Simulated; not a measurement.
All-electron atom: Au4+ in [Kr] 4d10 4f14 5s2 5p5 5d8 (not the ground configuration). Method: Dirac Kohn-Sham, exchange-only B88, spin-unpolarised, spherical densities, finite nucleus; open shells fill j = l - 1/2 first; Fermi nuclear charge, rms radius 5.4371 fm; computed with a radial shooting solver on a logarithmic mesh with Libxc functionals.

Unscreened Slater integrals over Kohn-Sham orbitals (eV). Large and small components are both included. Empty in this configuration: 6s1/2.

integral          value
F0(5d5/2,5d5/2)  17.614
F2(5d5/2,5d5/2)  9.2797
F4(5d5/2,5d5/2)  6.2054
F0(5d5/2,5d3/2)  17.858
F2(5d5/2,5d3/2)  9.3995
G2(5d5/2,5d3/2)  9.3869
G4(5d5/2,5d3/2)  6.2788
F0(5d5/2,5p3/2)  19.626
F2(5d5/2,5p3/2)  9.9717
G1(5d5/2,5p3/2)  12.196
G3(5d5/2,5p3/2)  7.5917
F0(5d5/2,5p1/2)  20.172
G3(5d5/2,5p1/2)  6.9929
F0(5d5/2,6s1/2)  13.110
G2(5d5/2,6s1/2)  3.1177
F0(5d3/2,5d3/2)  18.114
F2(5d3/2,5d3/2)  9.5395
F0(5d3/2,5p3/2)  19.986
F2(5d3/2,5p3/2)  10.267
G1(5d3/2,5p3/2)  12.734
G3(5d3/2,5p3/2)  7.9270
F0(5d3/2,5p1/2)  20.572
G1(5d3/2,5p1/2)  11.886
F0(5d3/2,6s1/2)  13.189
G2(5d3/2,6s1/2)  2.8997
F0(5p3/2,5p3/2)  22.701
F2(5p3/2,5p3/2)  12.262
F0(5p3/2,5p1/2)  23.639
G2(5p3/2,5p1/2)  12.428
F0(5p3/2,6s1/2)  13.735
G1(5p3/2,6s1/2)  1.3032
F0(5p1/2,5p1/2)  24.756
F0(5p1/2,6s1/2)  13.902
G1(5p1/2,6s1/2)  1.0475
F0(6s1/2,6s1/2)  11.324

Run time: the run behind this took 0.19 s (wall time) on one thread (processor not recorded).
